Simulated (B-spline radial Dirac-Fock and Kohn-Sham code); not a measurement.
## X-ray form factors of bohrium in several charge states

These are calculated numbers from an atomic code on a B-spline grid; the model is configuration-average Dirac-Fock orbitals.

Configurations: Bh⁷⁴⁺ [Ar] 3d10 4s2 4p3; Bh⁷⁵⁺ [Ar] 3d10 4s2 4p2; Bh⁷⁸⁺ [Ar] 3d10 4s1; Bh⁸¹⁺ [Ar] 3d8. The first column is f₀ of Bh⁷⁴⁺, the others are differences from it.

| s (Å⁻¹) | Bh⁷⁴⁺ | Δ Bh⁷⁵⁺ | Δ Bh⁷⁸⁺ | Δ Bh⁸¹⁺ |
| --- | --- | --- | --- | --- |
| 0 | 33.000 | -1.000 | -4.000 | -7.000 |
| 0.05 | 32.989 | -0.999 | -3.995 | -6.994 |
| 0.1 | 32.955 | -0.995 | -3.981 | -6.974 |
| 0.15 | 32.899 | -0.989 | -3.957 | -6.942 |
| 0.2 | 32.821 | -0.980 | -3.923 | -6.897 |
| 0.25 | 32.721 | -0.969 | -3.881 | -6.839 |
| 0.3 | 32.600 | -0.955 | -3.829 | -6.770 |
| 0.35 | 32.458 | -0.940 | -3.769 | -6.689 |
| 0.4 | 32.295 | -0.922 | -3.701 | -6.596 |
| 0.45 | 32.113 | -0.902 | -3.625 | -6.493 |
| 0.5 | 31.911 | -0.880 | -3.541 | -6.380 |
| 0.6 | 31.454 | -0.831 | -3.354 | -6.124 |
| 0.7 | 30.929 | -0.776 | -3.143 | -5.836 |
| 0.8 | 30.344 | -0.717 | -2.913 | -5.520 |
| 0.9 | 29.707 | -0.654 | -2.670 | -5.183 |
| 1 | 29.026 | -0.589 | -2.417 | -4.831 |
| 1.1 | 28.308 | -0.524 | -2.161 | -4.469 |
| 1.2 | 27.562 | -0.458 | -1.905 | -4.106 |
| 1.4 | 26.017 | -0.334 | -1.413 | -3.392 |
| 1.6 | 24.445 | -0.224 | -0.972 | -2.729 |
